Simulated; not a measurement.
A nudged elastic band was laid between two geometries of C3H12OSi2 (18 atoms, charge 0, multiplicity 1).

The calculation used RKS PBE-D4/STO-3G.

```json
{
  "movable images": "5",
  "climbing image": "yes",
  "spring": "5.0 eV/Å²",
  "optimiser": "quadratic models (default)",
  "start path": "IDPP",
  "force threshold": "0.05 eV/Å",
  "iteration limit": "49",
  "end points": "relaxed"
}
```

First end point:

```xyz
18
Properties=species:S:1:pos:R:3
C -0.728 -1.890 0.532
C 0.139 -0.766 -0.122
Si 1.827 -0.656 0.724
Si -0.785 0.897 -0.115
C 0.174 2.215 -1.049
O -2.317 0.801 -0.916
H -0.216 -2.871 0.498
H -0.946 -1.666 1.595
H -1.699 -2.010 0.010
H 0.314 -1.052 -1.177
H 1.668 -0.225 2.106
H 2.484 -1.956 0.719
H 2.684 0.301 0.039
H -0.944 1.296 1.289
H 0.349 1.918 -2.096
H 1.158 2.398 -0.584
H -0.375 3.171 -1.059
H -2.823 0.107 -0.340
```

Last end point:

```xyz
18
Properties=species:S:1:pos:R:3
C -0.306 -1.659 -0.431
C 0.652 -0.475 -0.083
Si 1.601 -0.817 1.516
Si -0.299 1.174 -0.022
C -1.101 1.563 -1.676
O -1.604 1.125 1.115
H 0.238 -2.622 -0.486
H -1.102 -1.766 0.331
H -0.801 -1.501 -1.408
H 1.396 -0.390 -0.899
H 0.687 -0.777 2.650
H 2.233 -2.127 1.482
H 2.624 0.196 1.728
H 0.672 2.223 0.311
H -1.867 0.814 -1.938
H -0.352 1.575 -2.485
H -1.591 2.551 -1.657
H -1.116 0.924 2.005
```

Task: What changes between the two ends?

Result: No bond is made or broken. The dihedral C1–C2–Si4–H14 goes from 66 to 180°.

Task: Give the energies along the band, and the barrier.

Result: The run converged. The highest image is number 3 of 0 to 6, 0.070 eV above the first end and 0.054 eV above the last; the last end lies 0.016 eV above the first. A vibrational analysis at the climbing image gives one clearly imaginary mode, 41i cm⁻¹: a first-order saddle point. Limits of this set-up: minimal basis.

```csv
image,path coordinate (Å),energy (eV),dihedral C1–C2–Si4–H14 (°)
0,0.00,0.000,66
1,1.27,0.015,85
2,2.54,0.046,105
3,3.81,0.070,125
4,5.01,0.063,144
5,6.21,0.033,162
6,7.41,0.016,180
```

Task: What is the geometry of the highest image?

Result: 
```xyz
18
Properties=species:S:1:pos:R:3
C -0.549 -1.839 0.004
C 0.413 -0.607 -0.061
Si 1.748 -0.728 1.273
Si -0.555 1.041 0.001
C -0.359 1.984 -1.612
O -2.262 0.795 0.172
H 0.003 -2.788 -0.135
H -1.070 -1.898 0.980
H -1.328 -1.784 -0.782
H 0.920 -0.645 -1.044
H 1.150 -0.564 2.590
H 2.410 -2.023 1.228
H 2.747 0.314 1.088
H -0.027 1.851 1.106
H -0.746 1.400 -2.464
H 0.702 2.207 -1.813
H -0.905 2.941 -1.585
H -2.329 0.354 1.106
```

Task: What are the harmonic wavenumbers there?

Result: 41i, 112, 136, 153, 167, 202, 215, 261, 272, 320, 372, 574, 691, 726, 763, 799, 835, 844, 889, 983, 1008, 1042, 1060, 1091, 1091, 1125, 1146, 1230, 1280, 1399, 1476, 1547, 1656, 1658, 1658, 1663, 2515, 2582, 2637, 2641, 3227, 3251, 3284, 3387, 3389, 3418, 3421, 3589 cm⁻¹.

The band took 4 iterations and of the order of 120 core-seconds.

Run time: 120 s on 1 thread of Arm Neoverse V1, with other jobs on the host, peak memory 0.11 GiB.
